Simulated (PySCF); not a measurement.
The scaffold cyclopropyl-X carries different groups X. Gas-phase values, no solvent. One relaxed conformer stands for each flexible species; it need not be the lowest. Strings in code marks are SMILES.

Computed with M06-2X/def2-TZVP // B3LYP-D3(BJ)/def2-TZVP (PySCF 2.14.0). All candidates: neutral, multiplicity 1. Excitations are Tamm–Dancoff values on a coarser integration grid. The basis has no diffuse functions, so Rydberg states are missing or too high.

The T1 excitation (TDA) comes out as 4.65 eV. The HOMO comes out as -8.00 eV and the S1 excitation (TDA) is 7.31 eV.

Question: Which member has these values?
A) `[SiH3]C1CC1`
B) `C=CC1CC1` (C–C–C–C torsion 145°)
C) `COC1CC1` (C–O–C–C torsion 83°)
D) `[AlH2][CH]1CC1`

Answer: B, `C=CC1CC1` (C–C–C–C torsion 145°). The others give `[AlH2][CH]1CC1`: 4.75 eV, -8.76 eV, 5.04 eV; `COC1CC1` (C–O–C–C torsion 83°): 7.65 eV, -8.63 eV, 7.86 eV; `[SiH3]C1CC1`: 7.85 eV, -9.42 eV, 8.15 eV
